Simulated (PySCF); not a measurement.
# XPS shifts beside NMR shieldings

Species: C3HF2N2 (charge -1).
Atom-mapped SMILES: `[F:1][c:2]1[cH:3][n:4][c:5]([F:6])[n-:7]1`

Binding energies: delta-SCF UKS SCAN, pcX-2 on the ionised atom, pcseg-1 elsewhere, spin-free X2C in PySCF. Shieldings: GIAO PBE0/pcSseg-1, non-relativistic, same geometry.

```json
{"atom": "C2", "C 1s (eV)": "287.49"}
{"atom": "C3", "C 1s (eV)": "285.42"}
{"atom": "C5", "C 1s (eV)": "287.95"}
```

Task: What are the absolute isotropic shieldings of these atoms?

Result: 
```tsv
atom	environment	C 1s (eV)	isotropic shielding (ppm)
C3	aromatic CH next to a ring nitrogen	285.42	90.4
C2	aromatic C–F carbon	287.49	25.0
C5	aromatic C–F carbon	287.95	27.6
```

Task: Among the listed atoms, is the one with the highest binding energy also the least shielded?

Result: No. The highest binding energy is at C5 (287.95 eV, shielding 27.6 ppm), the lowest shielding at C2 (25.0 ppm, 287.49 eV).

By binding energy: C3 < C2 < C5. By shielding: C2 < C5 < C3.

The species carries charge -1, so core ionisation leaves a neutral species. The basis sets have no added diffuse functions. Geometry: PBE0-D3(BJ)/def2-SVP; no solvent, vibrations or thermal averaging. The geometry's basis has no diffuse functions, a weakness for an anion.

Of two timed runs behind this (inputs of 8 atoms), the shorter took 7.8 s of wall time and the longer 46 s, on one thread (processor not recorded). For example: PBE0/pcSseg-1 NMR shielding, 7.8 s.
